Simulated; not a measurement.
Reactions of `[F][Ge]([F])([F])[GeH3]`.

Program: an electronic-structure code. Geometries: PBE0-D4/def2-TZVP. ΔE: electronic, gas phase. CBS: MP2 limit from def2 TZ/QZ plus the TZ coupled-cluster correction, frozen cores. This one scheme is used for every species. Functionals use def2-TZVPP. For Ge outer-core shells are correlated without core-valence functions, which leaves a few kJ/mol of doubt a bond. Scalar relativity is left out up to krypton. Each species was taken in one conformer, which may not be the lowest.

```
                                                                                  reaction  B2PLYP (kcal/mol)  CCSD/CBS(def2) (kcal/mol)
 `[F][Ge]([F])([F])[GeH3]` + `NC1=C[SiH2]1` → `[GeH3][NH]C1=C[SiH2]1` + `[F][GeH]([F])[F]`                7.4                        6.7
              `[F][Ge]([F])([F])[GeH3]` + `C1=CN1` → `[GeH3][N]1C=C1` + `[F][GeH]([F])[F]`               12.8                       13.2
    `[F][Ge]([F])([F])[GeH3]` + `C[SiH](O)O` → `O[SiH](O)[CH2][GeH3]` + `[F][GeH]([F])[F]`               12.5                       10.9
`[F][Ge]([F])([F])[GeH3]` + `C=CN[SiH2]Cl` → `C=C[N]([GeH3])[SiH2]Cl` + `[F][GeH]([F])[F]`                8.6                        6.9
    `[F][Ge]([F])([F])[GeH3]` + trifluoromethane → `F[C](F)(F)[GeH3]` + `[F][GeH]([F])[F]`               19.3                       19.3
             `[F][Ge]([F])([F])[GeH3]` + dimethylamine → `C[N](C)[Ge]([F])([F])[F]` + GeH₄                4.2                        2.9
      `[F][Ge]([F])([F])[GeH3]` + `CN[SiH2]F` → `C[N]([GeH3])[SiH2]F` + `[F][GeH]([F])[F]`                8.5                        7.5
                          `[F][Ge]([F])([F])[GeH3]` + HCl → `[F][Ge]([F])([F])[Cl]` + GeH₄               -4.5                       -3.7
```

(1) Give the CCSD(T)/CBS values in the same order. (An estimate is asked.)

Largest T1 diagnostic: 0.013, for `NC1=C[SiH2]1`.

Answers

(1) The program gave: 6.5, 12.8, 10.7, 6.2, 19.0, 2.7, 7.1, -3.7 kcal/mol.

Wall times of runs on species here (2 to 14 atoms): PBE0-D4/def2-TZVPP single point (19 runs), 0.2 to 11 s each on 2 to 4 threads, plus one NVIDIA H100 GPU for 4 of the runs; PBE0-D4/def2-TZVP vibrational analysis (17 runs), 1.5 s to 4 min each on 2 to 4 threads, plus one NVIDIA H100 GPU for 2 of the runs. They ran on various AMD EPYC, Arm Neoverse and Intel Xeon processors (where recorded). Some hosts and some GPUs were shared with other jobs. The program was a development build.
